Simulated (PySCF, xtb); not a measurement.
C₂H₁₀FNSi₂, SMILES C([SiH2]NC[SiH3])F.

GFN2-xTB in xtb at its own geometry gives an orbital gap of 4.67 eV and a dipole moment of 1.92 D.

Geometry: B3LYP-D3(BJ)/def2-SVP. This is a generated structure with no PubChem entry under its InChIKey; it may be hypothetical. Other conformers were not sampled.

Question: What does PBE/def2-TZVP in PySCF give? (Estimate from the structure and the level; the computed values follow.)

Answer: gap 4.89 eV (levels -5.46 and -0.57 eV), dipole 0.99 D.
